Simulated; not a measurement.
Question: Excited configurations of Ra XXVII: one electron is placed in a higher orbital outside [Kr] 4d10 4f14 5s1. The ground configuration is [Kr] 4d10 4f14 5s2. All-electron calculation, scalar-relativistic Kohn-Sham, r2SCAN, spin-polarised, spherical densities, finite nucleus; open shells are filled with parallel spins first (spin-orbit coupling, left out, can overturn this in heavy ions); meta-GGA in the generalised Kohn-Sham scheme; Fermi nuclear charge, rms radius 5.7211 fm. Program: a radial shooting solver on a logarithmic mesh with Libxc functionals. Excitation = E - E(ground); binding = E(ion) - E, where the ion is the core of charge +27; n* = 27/sqrt(2 binding) in atomic units. These energies are relativistic, and a one-electron ion of charge +27 with no core already has n* below n in this formula (scalar-relativistic equation, point nucleus: 5p 4.990, 5d 4.995, 5f 4.997, 6s 5.983, 6f 5.997, 7s 6.982, 7p 6.989, 7d 6.994, 7f 6.997). The quantum defect is therefore taken as that value minus n*, so that it holds no relativistic shift of the bare ion.

| outer orbital | excitation (eV) | binding (eV) | n* | quantum defect | eigenvalue (eV) | <r> (bohr) |
|---|---|---|---|---|---|---|
| 5p | 95.760 | 750.81 | 3.635 | 1.355 | -737.07 | 0.7226 |
| 5d | 211.17 | 635.41 | 3.951 | 1.044 | -622.45 | 0.7829 |
| 6s | 344.89 | 501.68 | 4.446 | 1.536 | -494.11 | 1.115 |
| 6f | 506.72 | 339.85 | 5.402 | 0.595 | -333.20 | 1.408 |
| 7s | 513.18 | 333.40 | 5.454 | 1.528 | -328.61 | 1.668 |
| 7p | 539.36 | 307.21 | 5.682 | 1.307 | -302.76 | 1.774 |
| 7d | 571.20 | 275.37 | 6.002 | 0.993 | -270.95 | 1.908 |
| 7f | 604.95 | 241.62 | 6.407 | 0.590 | -237.30 | 2.066 |

Estimate the row for 5f.

Answer: excitation (eV) 330.94; binding (eV) 515.64; n* 4.386; quantum defect 0.612; eigenvalue (eV) -503.55; <r> (bohr) 0.8530. The Delta-SCF ionisation energy is 846.57 eV (NIST Atomic Spectra Database: 860 eV, theoretical). Self-interaction in the functional shifts the binding energies and quantum defects, so they are the method's values and not measured ones.

Run times: 11 timed runs behind this needed 0.17 to 0.27 s of wall time each (median 0.19 s), on one thread (processor not recorded).
